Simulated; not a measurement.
Reaction (redistribution): `[SiH3]BCl` + `C[CH2][Al]([NH2])[OH]` → `[NH2][Al]([OH])[CH2][SiH3]` + `CBCl`

Computed with an electronic-structure code on PBE0-D4/def2-TZVP structures; ΔE is electronic, products minus reactants. CBS: MP2 limit from def2 TZ/QZ plus the TZ coupled-cluster correction, frozen cores. This one scheme is used for every species. DFT in def2-TZVPP. B3LYP here is the variant with VWN-RPA as its local correlation; programs differ in this. One conformer a species, not always the lowest.

```tsv
species	B3LYP energy (Eh)
`[SiH3]BCl`	-777.03022
`C[CH2][Al]([NH2])[OH]`	-453.67084
`[NH2][Al]([OH])[CH2][SiH3]`	-705.07592
`CBCl`	-525.66304
```

(1) Work out ΔE.

(2) What do rigid-rotor, harmonic-oscillator terms from PBE0-D4/def2-TZVP frequencies (298.15 K, 1 bar) make of the CCSD(T)/CBS value? (Best estimate.)

Largest T1 diagnostic among the species: 0.014.

Results:

(1) ΔE = (-705.07592) + (-525.66304) − (-777.03022) − (-453.67084) = -0.03790 Eh = -1.03 eV. CCSD(T)/CBS gives -1.07 eV.

(2) The program gave: ΔZPE = -0.03 eV, ΔH = -1.10 eV, ΔS = -1 J/(mol·K), ΔG = -1.09 eV. Modes under 50 cm⁻¹ make the entropy rough.

From PBE to PBE0 (25 % exact exchange), in def2-TZVPP and without D4, ΔE moves by −0.05 eV. At CCSD(T), def2-SVP lies +0.09 eV from the extrapolated value and def2-TZVPP +0.01 eV. Leaving LDA and LC-ωPBE aside and taking each functional with its dispersion term where it has one, the values, not all of them listed here, spread over 0.15 eV, from B97M-V to revPBE-D4. LDA lies −0.06 eV from PBE without D4.

Wall-clock times of runs on species here (7 to 13 atoms): revPBE-D4/def2-TZVPP single point (4 runs), 1.3 to 2.6 s each; LC-wPBE/def2-TZVPP single point (2 runs), 2 to 3.4 s each; B97M-V/def2-TZVPP single point (4 runs), 4.8 to 11 s each; PBE0-D4/def2-TZVP vibrational analysis (4 runs), 48 s to 3.4 min each. They ran on 2 to 4 threads of various AMD EPYC and Arm Neoverse processors (where recorded). Some hosts were shared with other jobs. The program was a development build.
